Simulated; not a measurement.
## Cost against result

Saddle point of C2H8FSi, doublet (CH₆Si ([CH3][SiH3]) + CH₂F ([CH2][F]) → CH₅Si ([CH2][SiH3]) + CH₃F ([CH3][F]); bonds formed: H1–C4; bonds broken: H1–C2), PBE0-D4/def2-TZVP structure:

H1  (0.000, -0.836, 0.138)
C2  (0.365, 0.128, 1.007)
Si3  (0.144, 1.744, 0.120)
C4  (-0.378, -1.749, -0.777)
F5  (-0.730, -1.041, -1.878)
H6  (1.391, -0.150, 1.249)
H7  (-0.300, -0.052, 1.851)
H8  (0.522, 2.897, 0.988)
H9  (1.000, 1.785, -1.095)
H10  (-1.277, 1.919, -0.281)
H11  (0.497, -2.371, -0.969)
H12  (-1.235, -2.272, -0.352)
(Å)

Barriers are electronic and count from the start structure reached by relaxing down the imaginary mode. Spin–orbit coupling is left out.

Program: an electronic-structure code. Basis: as named in each row. Cores are frozen in the correlated methods; orbitals are unrestricted. B3LYP uses VWN-RPA correlation. Extrapolation: Hartree–Fock as exp(−7.88 √X), correlation as X^−2.97.

Times are rough, for one single point on 8 threads of a shared host (Arm Neoverse V1).

The estimate by CCSD(T) at an estimated basis limit (MP2 extrapolated from triple and quadruple zeta, plus CCSD(T) − MP2 in triple zeta) is 0.762 eV.

```
      method       basis  time (s)  barrier (eV)  method less estimate
          HF      STO-3G   under 1         1.302                 0.541
      PBE-D4      STO-3G   under 1         0.355                -0.407
       SPW92    def2-SVP   under 1         0.183                -0.578
    B3LYP-D4       6-31G   under 1         0.597                -0.164
      PBE-D4    def2-SVP   under 1         0.413                -0.349
     PBE0-D4    def2-SVP   under 1         0.581                -0.181
       SPW92  def2-TZVPP         1         0.209                -0.552
      PBE-D4  def2-TZVPP         2         0.447                -0.315
     BLYP-D4  def2-TZVPP         2         0.504                -0.257
    BHLYP-D4  def2-TZVPP         3         0.807                 0.045
    B3LYP-D4  def2-TZVPP         3         0.625                -0.137
     PBE0-D4  def2-TZVPP         3         0.608                -0.153
CAM-B3LYP-D4  def2-TZVPP         3         0.713                -0.049
   r2SCAN-D4  def2-TZVPP         4         0.581                -0.181
     wB97M-V    def2-SVP         4         0.716                -0.046
    PBE-QIDH  def2-TZVPP         4         0.758                -0.003
  RPA on PBE  def2-TZVPP         4         0.774                 0.012
      B2PLYP  def2-TZVPP         4         0.736                -0.026
  r2SCAN0-D4  def2-TZVPP         4         0.700                -0.062
     wB97X-V  def2-TZVPP         6         0.722                -0.040
      B97M-V  def2-TZVPP         7         0.647                -0.115
     CCSD(T)    def2-SVP         8         0.818                 0.056
     wB97M-V  def2-TZVPP         8         0.760                -0.002
         MP2  def2-QZVPP        16         0.831                 0.070
     CCSD(T)  def2-TZVPP       270         0.777                 0.015
```

All methods are single points on the PBE0-D4 structures.

T1 diagnostic: at most 0.015. ⟨S²⟩ of the unrestricted Hartree–Fock references: 0.76 to 0.79 (a pure state has 0.75).

Radical steps of this kind take place in plasma deposition and etching.

Labels in which every atom is bracketed show which atoms are joined, not bond orders.
